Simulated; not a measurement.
Reactions of H7NSSi2 (`[SiH3]N[SiH2]S`).

Gas-phase electronic energies from the program, PBE0-D4/def2-TZVP geometries. CCSD(T)/CBS adds triple-zeta CCSD(T) − MP2 to the extrapolated MP2 energy (def2 sets, frozen cores). This one scheme is used for every species. DFT in def2-TZVPP. One conformer a species, not always the lowest.

```tsv
reaction	CCSD(T)/CBS(def2) (kJ/mol)
`[SiH3]N[SiH2]S` + `NBS` → `[SiH3]NBS` + `N[SiH2]S`	15
`[SiH3]N[SiH2]S` + `BO` → `BO[SiH2]S` + `N[SiH3]`	?
`[SiH3]N[SiH2]S` + `OB(O)O` → `OB(O)O[SiH3]` + `N[SiH2]S`	-30
`[SiH3]N[SiH2]S` + `O[SiH2][SiH3]` → `[SiH3][SiH2]O[SiH2]S` + `N[SiH3]`	-51
`[SiH3]N[SiH2]S` + CH₃SH → `CS[SiH2]S` + `N[SiH3]`	?
`[SiH3]N[SiH2]S` + `C=N` → `C=N[SiH2]S` + `N[SiH3]`	29
```

Q: Fill in the missing values. (Estimate.)

A: the program gave: `[SiH3]N[SiH2]S` + `BO` → `BO[SiH2]S` + `N[SiH3]`: -21.2 kJ/mol; `[SiH3]N[SiH2]S` + CH₃SH → `CS[SiH2]S` + `N[SiH3]`: +2.4 kJ/mol.

Largest T1 diagnostic: 0.014, for `BO`.

Wall times of runs on species here: PBE0-D4/def2-TZVP vibrational analysis (12 runs), 7.5 s to 2.9 min each. They ran on 2 to 4 threads of various AMD EPYC, Arm Neoverse and Intel Xeon processors (where recorded). Some shared hosts; development build.
